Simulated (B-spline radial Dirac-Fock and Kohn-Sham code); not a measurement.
# Lr⁴⁺: M4-N45N45 lines in intermediate coupling

System: the Lr⁴⁺ ion, configuration 1s2 2s2 2p6 3s2 3p6 3d10 4s2 4p6 4d10 4f14 5s2 5p6 5d10 5f13 6s2 6p6.

Model: Dirac-Fock (average of configuration) total-energy differences with a finite nucleus, the Breit interaction including its frequency dependence, and self-energy and vacuum-polarisation corrections. Program: an atomic code on a B-spline grid. The two-hole levels come from diagonalising the Coulomb interaction among the jj configurations; intensities are independent-particle Coulomb rates. Kinetic energies are from the vacuum level. Correlation and solid-state effects are left out. Open outer shells are spectators and are not coupled to the holes.

```
kinetic energy (eV)  J  leading jj holes (weight)  leading LS term (weight)  intensity (%)
             2679.9  0                N4N4 (1.00)                ³P0 (0.54)            8.5
             2693.8  2                N4N4 (1.00)                ³F2 (0.63)           25.8
             2766.1  4                N4N5 (1.00)                ¹G4 (0.84)           28.6
             2767.0  1                N4N5 (1.00)                ³P1 (1.00)            8.9
             2769.4  2                N4N5 (1.00)                ³P2 (0.51)           13.3
             2774.9  3                N4N5 (1.00)                ³F3 (1.00)           14.3
             2834.9  0                N5N5 (1.00)                ¹S0 (0.54)            0.1
             2846.7  2                N5N5 (1.00)                ¹D2 (0.48)            0.4
             2851.6  4                N5N5 (1.00)                ³F4 (0.84)            0.2
```

The strongest line, by its leading LS label ¹G4, lies at 2766.1 eV. The mean weight of the leading component is 1.00 in jj and 0.71 in LS coupling, so jj labels describe these levels better.

Run: 39 s of CPU time on 1 thread of AMD EPYC 9R45 96-Core Processor (shared host), peak memory 0.67 GiB.

Values without a named source are computed, but for edge energies of neutral atoms, which are taken from tables.
